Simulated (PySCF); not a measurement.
Several orderings of computed values.

Species are written as SMILES; each is one conformer at its optimised geometry, gas phase, non-relativistic unless stated. Electronic properties by PySCF.

The conformers computed, where there is a choice (atom-mapped SMILES and torsion angles):
- `[CH3:1]/[C:2](=[P:3]\[CH2:4][C:5]#[N:6])[C:7]([CH3:8])([CH3:9])[CH3:10]`: C2–P3–C4–C5 -70°, C1–C2–C7–C8 61°
- `[CH3:1][O:2][C:3](=[O:4])/[CH:5]=[CH:6]\[CH2:7][C:8]#[N:9]`: C1–O2–C3–O4 -1°, O2–C3–C5–C6 -177°, C5–C6–C7–C8 128°
- `[CH3:1]/[CH:2]=[CH:3]/[P@H:4](=[S:5])[CH2:6][C:7]([CH3:8])=[O:9]`: C2–C3–P4–S5 3°, C3–P4–C6–C7 -164°, P4–C6–C7–C8 -102°
- `[CH3:1][CH2:2][CH2:3][CH2:4][C:5](=[O:6])[O:7][SiH3:8]`: C1–C2–C3–C4 180°, C2–C3–C4–C5 180°, C3–C4–C5–O6 0°, C4–C5–O7–Si8 180°
- `[CH3:1][O:2][CH2:3][CH2:4][O:5][CH3:6]`: C1–O2–C3–C4 -179°, O2–C3–C4–O5 172°, C3–C4–O5–C6 74°
- `[CH3:1][CH:2][CH2:3][C:4]([Cl:5])([Cl:6])[Cl:7]`: C1–C2–C3–C4 -92°, C2–C3–C4–Cl5 -179°

The conformers of `C/C=C/[P@@H+](C)CCCO`, `C=CC[C@@H]1C=C[S@](=O)CC1`, `CO[C@@]12C=C[C@@H](CC1)[C@@H]2S`, `N#CCP1CCCCCC1`, `CO[C@@H]1CC[C@H](C)[P@@H+]1C` and `CCO[C@@H]1CC[SiH2]O1` aren't listed.

**Question.** Rank by HOMO–LUMO gap, highest first (PBE0/pcSseg-1 at GFN2-xTB geometries).
A. `CO[C@@]12C=C[C@@H](CC1)[C@@H]2S`
B. `C/C(=P\CC#N)C(C)(C)C`
C. `[S@]1(=O)CC[C@@H](C=C1)CC=C`
D. `C/C=C/[P@@H+](C)CCCO`

**Answer.** D (7.17 eV), A (6.40 eV), C (5.94 eV), B (5.52 eV).

**Question.** Give the two extremes of that set in kcal/mol.

**Answer.** `C/C(=P\CC#N)C(C)(C)C`: 127 kcal/mol; `C/C=C/[P@@H+](C)CCCO`: 165 kcal/mol.

**Question.** Rank by HOMO energy, highest first (PBE0/pcSseg-1 at GFN2-xTB geometries).
A. `COC(=O)/C=C\CC#N`
B. `COCCOC`
C. `O=[S@]1C=C[C@@H](CC=C)CC1`
D. `CCO[C@@H]1CC[SiH2]O1`
E. `CO[C@@H]1CC[C@H](C)[P@@H+]1C`
F. `C1CCCCCP1CC#N`
G. `O=C(CCCC)O[SiH3]`
H. `C/C=C/[P@H](=S)CC(C)=O`

**Answer.** C (-6.46 eV), H (-6.77 eV), F (-7.05 eV), B (-7.32 eV), D (-7.73 eV), G (-8.12 eV), A (-8.37 eV), E (-11.83 eV).

**Question.** By how much do the two ends of that ranking differ?

**Answer.** By 5.37 eV, between `C=CC[C@@H]1C=C[S@](=O)CC1` and `CO[C@@H]1CC[C@H](C)[P@@H+]1C`.

**Question.** Rank by dipole moment, highest first (PBE0/pcSseg-1 at GFN2-xTB geometries).
A. `C/C(=P\CC#N)C(C)(C)C`
B. `CCCCC(=O)O[SiH3]`
C. `COC(=O)/C=C\CC#N`
D. `O(C)CCOC`

**Answer.** C (4.74 D), A (3.95 D), D (1.98 D), B (1.68 D).

**Question.** Give the two extremes of that set in atomic units.

**Answer.** `CCCCC(=O)O[SiH3]`: 0.66 au; `COC(=O)/C=C\CC#N`: 1.87 au.

**Question.** Rank by smallest rotational constant, highest first (GFN2-xTB).
A. `C(C/C=C\C(=O)OC)#N`
B. `[S-][C@H]1[C@@](C#CC)(C1)C`
C. `COCCOC`
D. `C(=O)(O[SiH3])CCCC`
E. `ClC(C[CH]C)(Cl)Cl` [radical]

**Answer.** C (1.374 GHz), E (0.998 GHz), B (0.866 GHz), A (0.668 GHz), D (0.529 GHz).

**Question.** By how much do the two ends of that ranking differ?

**Answer.** By 0.845 GHz, between `COCCOC` and `CCCCC(=O)O[SiH3]`.

Run times: 13 timed runs behind this (inputs of 13 to 25 atoms) took 11 s to 3.4 min of wall time each (median 54 s), on one thread of various Arm Neoverse and Intel Xeon processors (where recorded). Some hosts were shared with other jobs, which can slow a run.
